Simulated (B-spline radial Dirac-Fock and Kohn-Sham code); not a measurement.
X-ray scattering factor of Cf⁷⁵⁺

System: californium as Cf⁷⁵⁺ in the configuration [Ar] 3d5.

Model: relativistic Hartree-Fock (Dirac-Fock) wave functions, averaged over the configuration. Program: a radial finite-basis atomic code. f₀ is the Fourier transform of the spherical electron density, S the Waller-Hartree incoherent function, and s = sin θ/λ. The electron scattering factor follows from the Mott-Bethe formula f_e = 0.023934 Å⁻¹·(Z − f₀)/s².

```
s (Å⁻¹)      f₀       S  f_e (Å)
      0  23.000   0.000        –
   0.07  22.990   0.009  366.384
   0.08  22.987   0.012  280.524
    0.1  22.980   0.019  179.552
   0.11  22.976   0.022  148.398
   0.14  22.962   0.036   91.631
   0.17  22.943   0.054   62.159
    0.2  22.922   0.074   44.923
   0.24  22.887   0.107   31.211
   0.29  22.835   0.155   21.391
   0.35  22.761   0.225   14.700
   0.42  22.657   0.323   10.223
   0.51  22.497   0.473    6.948
   0.61  22.285   0.670    4.870
   0.74  21.959   0.972    3.324
   0.89  21.516   1.377    2.311
   1.07  20.899   1.935    1.612
   1.29  20.038   2.699    1.121
   1.55  18.903   3.685    0.788
   1.87  17.394   4.960    0.552
   2.25  15.548   6.475    0.390
   2.71  13.393   8.206    0.276
   3.26  11.122  10.040    0.196
```

f₀ starts at the number of electrons, 23, and has fallen to half at s ≈ 3.17 Å⁻¹. The sum of ⟨r²⟩ over the electrons is 0.2668 bohr². For an ion f_e diverges as s goes to zero, because of the net charge.

Values without a named source are computed, but for edge energies of neutral atoms, which are taken from tables.
